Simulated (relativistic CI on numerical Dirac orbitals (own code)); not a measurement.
# Sensitivity of the levels of Rf XXXV to α and to the nuclear radius

These numbers are calculated, not measured: Dirac-Coulomb-Breit CI, KLI orbitals optimised for each configuration, derivatives by finite differences, unscaled Slater integrals, QED left out (own radial code, finite nucleus).

Configuration list (outside the closed core [Kr] 4d10 4f14 5s2): 5p6 5d2, 5p6 5d 5f, 5p5 5d3, 5p6 5f2, 5p6 5d 6s, 5p6 5f 6s, 5p6 5d 6p. Double excitations out of closed p, d and f shells are left out; levels of such configurations are missing from the list, as are those of other unlisted configurations, and high levels can miss mixing partners.

With x = (α/α₀)² − 1 an excitation energy changes as ω = ω₀ + qx; K = 2q/ω₀ is the relative enhancement. Terms are leading LS components, so labels can repeat. The field-shift factor is F = δν/δ⟨r²⟩ for the transition from the lowest level.

Lowest level 5p6 5d2 3F_2.

```tsv
Level	ω₀ (cm⁻¹)	q (cm⁻¹)	K	F (GHz/fm²)
5p6 5d2 3P_0	51190	4032	0.158	3.04
5p6 5d2 3F_3	197936	209600	2.12	44.4
5p6 5d2 3P_2	221178	209000	1.89	46.3
5p6 5d2 3P_1	229432	210000	1.83	46.2
5p6 5d2 1G_4	232338	211400	1.82	46.6
5p6 5d2 3F_4	415648	418000	2.01	90.1
5p6 5d2 1D_2	432654	419700	1.94	92.7
5p6 5d2 1S_0	485180	416600	1.72	94
5p5 5d3 3D°_2	1113346	76360	0.137	112
5p5 5d3 5D°_1	1126272	84960	0.151	114
5p5 5d3 5D°_0	1134145	76320	0.135	113
5p5 5d3 3F°_3	1145947	75160	0.131	113
5p5 5d3 5F°_3	1284434	281200	0.438	156
5p5 5d3 5S°_2	1299141	284000	0.437	156
5p5 5d3 5G°_4	1302572	283500	0.435	157
5p5 5d3 3F°_2	1313674	287400	0.438	156
5p5 5d3 5D°_1	1317732	283700	0.431	153
5p5 5d3 3P°_0	1325907	280500	0.423	155
5p5 5d3 3G°_5	1326559	284300	0.429	159
5p5 5d3 3G°_3	1326979	284800	0.429	157
5p5 5d3 3F°_4	1328016	282100	0.425	157
5p5 5d3 3H°_6	1333091	279300	0.419	159
5p5 5d3 3G°_4	1349952	282800	0.419	159
```

At this charge energies of transitions that change n are usually good to better than 1 %, and those within a shell (Δn = 0) to a few per cent. Terms inside the open d or f shell come out 10 to 20 % too wide with unscaled integrals.
